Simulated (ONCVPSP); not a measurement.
Cutoff test, Md (Z = 101), ONCV

| Quantity | Value |
| --- | --- |
| Element | Md |
| Generator | ONCVPSP 4.0.1 |
| Type | optimised norm-conserving Vanderbilt (ONCV) |
| Functional | PBEsol |
| Relativity | fully relativistic |
| Frozen core | [Xe] 4f14 5d10 |
| Valence charge | 23 |
| Reference configuration | 5f13 6s2 6p6 7s2 |
| Partial waves | 6s+7s: rc 2.00 bohr, ncon 4, nbas 9, qcut 6.8 1/bohr, 2 projectors; 6p: rc 2.00 bohr, ncon 4, nbas 7, qcut 8.3 1/bohr, 2 projectors, debl 1.1 Ha; d scattering state at 0.15 Ha: rc 1.60 bohr, ncon 3, nbas 7, qcut 5.9 1/bohr, 2 projectors, debl 0.8 Ha; 5f: rc 0.90 bohr, ncon 4, nbas 7, qcut 14.4 1/bohr, 2 projectors, debl 3.2 Ha |
| Local potential | polynomial inside 0.65 bohr (lpopt 5, dvloc0 0 Ha) |
| Core correction | Teter function, fcfact 1.75, rcfact 1.75 |

Open shells are filled in proportion to 2j + 1.

For each optimised wave give the share of its norm inside rc, the residual kinetic energy above qcut (Ha) and the cutoffs (Ha) for errors of 10, 1, 0.1 and 0.01 mHa per electron.

```json
{"wave": "6s", "norm inside rc": "0.958", "residual KE": "4.3e-07", "10 mHa": "11.9", "1 mHa": "15.5", "0.1 mHa": "18.2", "0.01 mHa": "20.4"}
{"wave": "7s", "norm inside rc": "0.056", "residual KE": "3.8e-07", "10 mHa": "8.8", "1 mHa": "13.8", "0.1 mHa": "17.3", "0.01 mHa": "19.9"}
{"wave": "6p j=3/2", "norm inside rc": "0.748", "residual KE": "6.2e-08", "10 mHa": "14.1", "1 mHa": "19.2", "0.1 mHa": "23.5", "0.01 mHa": "27.0"}
{"wave": "p projector 2 j=3/2", "norm inside rc": "0.101", "residual KE": "9.9e-09", "10 mHa": "11.5", "1 mHa": "17.7", "0.1 mHa": "22.3", "0.01 mHa": "26.0"}
{"wave": "6p j=1/2", "norm inside rc": "0.902", "residual KE": "7.5e-08", "10 mHa": "12.7", "1 mHa": "19.2", "0.1 mHa": "23.8", "0.01 mHa": "27.4"}
{"wave": "p projector 2 j=1/2", "norm inside rc": "0.081", "residual KE": "2.7e-08", "10 mHa": "6.3", "1 mHa": "17.6", "0.1 mHa": "22.9", "0.01 mHa": "27.0"}
{"wave": "d projector 1 j=5/2", "norm inside rc": "0.163", "residual KE": "4.1e-05", "10 mHa": "4.7", "1 mHa": "6.7", "0.1 mHa": "13.5", "0.01 mHa": "76.7"}
{"wave": "d projector 2 j=5/2", "norm inside rc": "0.115", "residual KE": "1.2e-03", "10 mHa": "5.2", "1 mHa": "19.3", "0.1 mHa": "89.8", "0.01 mHa": "133.0"}
{"wave": "d projector 1 j=3/2", "norm inside rc": "0.195", "residual KE": "2.5e-05", "10 mHa": "5.3", "1 mHa": "7.5", "0.1 mHa": "15.2", "0.01 mHa": "25.2"}
{"wave": "d projector 2 j=3/2", "norm inside rc": "0.126", "residual KE": "4.8e-04", "10 mHa": "5.6", "1 mHa": "7.9", "0.1 mHa": "82.8", "0.01 mHa": "126.0"}
{"wave": "5f j=7/2", "norm inside rc": "0.406", "residual KE": "3.8e-04", "10 mHa": "78.9", "1 mHa": "96.0", "0.1 mHa": "194.1", "0.01 mHa": "254.6"}
{"wave": "f projector 2 j=7/2", "norm inside rc": "0.048", "residual KE": "2.4e-04", "10 mHa": "69.1", "1 mHa": "91.4", "0.1 mHa": "111.9", "0.01 mHa": "263.5"}
{"wave": "5f j=5/2", "norm inside rc": "0.436", "residual KE": "4.6e-04", "10 mHa": "80.5", "1 mHa": "97.3", "0.1 mHa": "204.9", "0.01 mHa": "256.4"}
{"wave": "f projector 2 j=5/2", "norm inside rc": "0.048", "residual KE": "2.4e-04", "10 mHa": "70.2", "1 mHa": "91.9", "0.1 mHa": "111.4", "0.01 mHa": "252.1"}
```

The occupied waves need 97 Ha and 205 Ha for 1 and 0.1 mHa. Note: ghosts flagged at negative energy: s at -1186.5 eV, s at -68.1 eV, p3/2 at -812.4 eV, d5/2 at -230.1 eV, p1/2 at -643.4 eV and 1 more; no localised positive-energy state flagged. A true bound ghost makes a file unfit for plane-wave use.

The ONCVPSP run behind this took 12 s of wall time on one thread (processor not recorded).
